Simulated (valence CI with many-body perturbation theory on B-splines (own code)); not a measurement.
E1 transitions of Md95+

Level of theory: relativistic CI+MBPT: four valence electrons over a frozen Dirac-Fock core [He], a basis of 11 s, 11 p, 10 d, 8 f, 5 g, 2 h functions for each j, with the one-electron correlation potential Σ1 (screened to all orders), the two-electron term Σ2, the three-electron term Σ3, Breit, model QED; selected single and double excitations, second order for the rest, scaled by the run's own slope (own B-spline code, finite nucleus).

The last digits are not significant, and no measured levels were compared; by estimate large intervals hold to a few tenths of a per cent, small ones and those within an open d or f shell to about a per cent. Among the levels kept, up to 1000 cm⁻¹ of a level comes from second order outside the variational space, and about a tenth of that is noise between levels of different J, which matters for small intervals.

Lines 151 to 200 of 560 in falling wavelength, among levels below 2472.0 Ry, chosen from the strongest by gf and those to the six lowest levels. Wavelengths and rates use the calculated energies. Electric multipoles are in the length gauge with retardation, E1 and E2 with the static RPA response of the core. Weak lines are less certain than strong ones. Lines between different terms over intervals too small for the method are left out, as are lines whose strength nearly cancels. The highest levels of a list are the least certain.

Levels are named by their leading jj configuration (3d3/2^4 stands for four electrons in 3d with j = 3/2), which in mixed levels can hold well under half, so a name can repeat and another be missing. Letters in brackets count levels of one name in rising energy.

```
λ vac (Å)                           Upper                           Lower   A (s⁻¹)  S (a.u.)
    5.974          (2s^2 2p1/2 3p3/2) J=1             (2s^2 2p1/2 3s) J=0  2.88e+13  9.08e-03
    5.969  (2s 2p1/2 2p3/2 3p3/2) J=2 [d]     (2s 2p1/2 2p3/2 3s) J=1 [b]  1.84e+13  9.65e-03
    5.960  (2s 2p1/2 2p3/2 3d3/2) J=2 [b]  (2s 2p1/2 2p3/2 3p1/2) J=2 [a]  2.75e+12  1.44e-03
    5.959       (2p1/2^2 2p3/2 3p3/2) J=2          (2p1/2^2 2p3/2 3s) J=2  1.81e+13  9.44e-03
    5.958  (2s 2p1/2 2p3/2 3p3/2) J=0 [b]     (2s 2p1/2 2p3/2 3s) J=1 [b]  3.37e+13  3.52e-03
    5.957  (2s 2p1/2 2p3/2 3p3/2) J=2 [b]         (2s 2p1/2 2p3/2 3s) J=3  8.34e+12  4.35e-03
    5.955          (2s^2 2p3/2 3d5/2) J=2     (2s 2p1/2 2p3/2 3s) J=2 [c]  3.37e+12  1.76e-03
    5.947  (2s 2p1/2 2p3/2 3p3/2) J=1 [c]         (2s 2p1/2 2p3/2 3s) J=0  2.37e+13  7.38e-03
    5.943          (2s^2 2p3/2 3p3/2) J=2             (2s^2 2p3/2 3s) J=1  2.21e+13  1.14e-02
    5.940          (2s 2p1/2^2 3p3/2) J=1             (2s 2p1/2^2 3s) J=1  1.48e+13  4.60e-03
    5.927  (2s 2p1/2 2p3/2 3d5/2) J=3 [c]          (2p1/2^2 2p3/2 3s) J=2  2.78e+12  2.00e-03
    5.922  (2s 2p1/2 2p3/2 3p3/2) J=1 [d]     (2s 2p1/2 2p3/2 3s) J=1 [b]  2.93e+13  9.01e-03
    5.921  (2s 2p1/2 2p3/2 3p3/2) J=2 [a]     (2s 2p1/2 2p3/2 3s) J=2 [a]  1.54e+13  7.90e-03
    5.915  (2s 2p1/2 2p3/2 3d3/2) J=1 [b]  (2s 2p1/2 2p3/2 3p1/2) J=2 [a]  6.13e+12  1.88e-03
    5.909  (2s 2p1/2 2p3/2 3p3/2) J=3 [b]         (2s 2p1/2 2p3/2 3s) J=3  2.40e+13  1.71e-02
    5.905          (2s^2 2p3/2 3d5/2) J=2     (2s 2p1/2 2p3/2 3s) J=1 [b]  6.19e+12  3.15e-03
    5.902          (2s^2 2p3/2 3p3/2) J=2             (2s^2 2p3/2 3s) J=2  2.20e+13  1.12e-02
    5.900  (2s 2p1/2 2p3/2 3d5/2) J=2 [c]          (2p1/2^2 2p3/2 3s) J=1  2.41e+12  1.22e-03
    5.858  (2s 2p1/2 2p3/2 3d5/2) J=2 [c]          (2p1/2^2 2p3/2 3s) J=2  2.42e+12  1.20e-03
    5.858       (2p1/2^2 2p3/2 3p3/2) J=0          (2p1/2^2 2p3/2 3s) J=1  4.38e+13  4.35e-03
    5.847  (2s 2p1/2 2p3/2 3p3/2) J=2 [b]     (2s 2p1/2 2p3/2 3s) J=2 [a]  7.05e+12  3.48e-03
    5.822          (2s^2 2p1/2 3d5/2) J=2             (2s 2p1/2^2 3s) J=1  3.09e+12  1.51e-03
    5.820          (2s^2 2p3/2 3p3/2) J=0             (2s^2 2p3/2 3s) J=1  4.70e+13  4.57e-03
    5.780  (2s 2p1/2 2p3/2 3p3/2) J=3 [c]     (2s 2p1/2 2p3/2 3s) J=2 [b]  5.11e+12  3.41e-03
    5.672  (2s 2p1/2 2p3/2 3p3/2) J=1 [d]     (2s 2p1/2 2p3/2 3s) J=2 [b]  6.38e+12  1.72e-03
    5.671  (2s 2p1/2 2p3/2 3p3/2) J=2 [c]     (2s 2p1/2 2p3/2 3s) J=1 [a]  2.71e+12  1.22e-03
    2.220          (2s 2p1/2^2 4p1/2) J=1          (2s 2p1/2^2 3d3/2) J=2  9.82e+13  1.59e-03
    2.219          (2s 2p1/2^2 4p1/2) J=0          (2s 2p1/2^2 3d3/2) J=1  1.20e+14  6.47e-04
    2.218          (2s^2 2p1/2 4p1/2) J=0          (2s^2 2p1/2 3d3/2) J=1  1.17e+14  6.28e-04
    2.217          (2s^2 2p1/2 4p1/2) J=1          (2s^2 2p1/2 3d3/2) J=2  1.00e+14  1.62e-03
    2.210             (2s 2p1/2^2 4s) J=1          (2s 2p1/2^2 3p3/2) J=1  5.43e+13  8.67e-04
    2.204             (2s^2 2p1/2 4s) J=0          (2s^2 2p1/2 3p3/2) J=1  3.28e+14  1.73e-03
    2.203             (2s 2p1/2^2 4s) J=1          (2s 2p1/2^2 3p3/2) J=2  2.51e+14  3.98e-03
    2.203             (2s^2 2p1/2 4s) J=1          (2s^2 2p1/2 3p3/2) J=1  5.43e+13  8.60e-04
    2.202             (2s 2p1/2^2 4s) J=0          (2s 2p1/2^2 3p3/2) J=1  3.28e+14  1.73e-03
    2.202             (2s^2 2p1/2 4s) J=1          (2s^2 2p1/2 3p3/2) J=2  2.74e+14  4.34e-03
    2.125              (2s^2 2p3/2^2) J=2          (2s 2p1/2^2 2p3/2) J=1  1.16e+12  2.73e-05
    2.091          (2s 2p1/2^2 4p3/2) J=1          (2s 2p1/2^2 3d5/2) J=2  4.90e+13  6.63e-04
    2.087          (2s^2 2p1/2 4p3/2) J=1          (2s^2 2p1/2 3d5/2) J=2  4.72e+13  6.36e-04
    2.086          (2s^2 2p1/2 4p3/2) J=2          (2s^2 2p1/2 3d5/2) J=3  4.55e+13  1.02e-03
    2.084          (2s 2p1/2^2 4p3/2) J=2          (2s 2p1/2^2 3d5/2) J=3  4.35e+13  9.71e-04
    2.075              (2s^2 2p3/2^2) J=2          (2s 2p1/2^2 2p3/2) J=2  1.23e+12  2.72e-05
    2.010          (2s 2p1/2^2 4f5/2) J=2          (2s 2p1/2^2 3d5/2) J=2  6.47e+13  1.30e-03
    2.005          (2s^2 2p1/2 4f5/2) J=2          (2s^2 2p1/2 3d5/2) J=2  6.37e+13  1.27e-03
    2.005          (2s^2 2p1/2 4f5/2) J=3          (2s^2 2p1/2 3d5/2) J=3  6.99e+13  1.95e-03
    2.004          (2s 2p1/2^2 4f5/2) J=3          (2s 2p1/2^2 3d5/2) J=3  7.19e+13  2.00e-03
    1.983          (2s 2p1/2^2 4f7/2) J=3          (2s 2p1/2^2 3d5/2) J=2  1.10e+15  2.96e-02
    1.978          (2s^2 2p1/2 4f7/2) J=3          (2s^2 2p1/2 3d5/2) J=2  9.96e+14  2.66e-02
    1.977          (2s^2 2p1/2 4f7/2) J=4          (2s^2 2p1/2 3d5/2) J=3  1.13e+15  3.88e-02
    1.977          (2s^2 2p1/2 4f7/2) J=3          (2s^2 2p1/2 3d5/2) J=3  5.45e+13  1.46e-03
```

Cost: the run behind this took 76 s on one thread of AMD EPYC 7R43 (Zen 3). The host was shared with other jobs.
